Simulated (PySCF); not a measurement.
C4H5NSi, SMILES C#C[SiH](N)C#C. Atoms are numbered in the order given.

```xyz
11

C      2.6172    -0.3023    -0.7853
C      1.5350    -0.2475    -0.2323
Si    -0.0971    -0.1538     0.6004
N     -0.8024    -1.7237     0.5741
C     -1.0638     1.1558    -0.2674
C     -1.7306     2.0061    -0.8287
H      3.5751    -0.3507    -1.2725
H      0.0505     0.2631     2.0207
H     -0.8591    -2.2222    -0.3075
H     -1.6224    -1.9025     1.1436
H     -2.3152     2.7594    -1.3265
```

Coordinates come from a PBE0-D3(BJ)/def2-SVP optimisation. This is a generated structure with no PubChem entry under its InChIKey; it may be hypothetical. Other conformers were not sampled.

Method: ωB97X/def2-TZVP run with PySCF.

Atomic charges (e):

```
atom  Mulliken  meta-Löwdin  Löwdin
----  --------  -----------  ------
C1       -0.15        -0.14   -0.08
C2       -0.25        -0.31   -0.18
Si3       0.56         0.94    0.21
N4       -0.63        -0.73   -0.24
C5       -0.24        -0.32   -0.19
C6       -0.17        -0.15   -0.09
H7        0.21         0.17    0.13
H8       -0.03        -0.11   -0.01
H9        0.25         0.24    0.16
H10       0.24         0.24    0.16
H11       0.21         0.17    0.13
```

### Question
Give the Mayer and Wiberg (Löwdin basis) orders of the bonds. (Estimate from the structure and the level; the computed values follow.)

### Answer

```
bond    Mayer  Wiberg
------  -----  ------
C1–C2    2.82    3.02
C2–Si3   0.92    1.10
Si3–N4   1.18    1.51
Si3–C5   0.86    1.09
C5–C6    2.84    3.02
C1–H7    0.93    0.92
Si3–H8   0.98    0.88
N4–H9    0.91    0.95
N4–H10   0.92    0.95
C6–H11   0.93    0.92
```
